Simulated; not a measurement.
Results of a calculation; reference values are marked as such.
Species: neutral neon. Configuration: [Ne]. Code: a radial shooting solver on a logarithmic mesh with Libxc functionals. Model: non-relativistic Kohn-Sham, SCAN, spin-unpolarised, spherical densities, point nucleus; meta-GGA in the generalised Kohn-Sham scheme.

Unscreened Slater integrals over Kohn-Sham orbitals (hartree).

\begin{tabular}{lr}
integral & value \\ \hline
F0(2p,2p) & 0.96502 \\
F2(2p,2p) & 0.42353 \\
F0(2p,2s) & 0.98777 \\
G1(2p,2s) & 0.59308 \\
F0(2p,1s) & 1.4201 \\
G1(2p,1s) & 0.15133 \\
F0(2s,2s) & 1.0182 \\
F0(2s,1s) & 1.4560 \\
G0(2s,1s) & 0.10504 \\
F0(1s,1s) & 5.9573 \\
\end{tabular}

The calculation behind this took 0.03 s of wall time on one thread (processor not recorded).
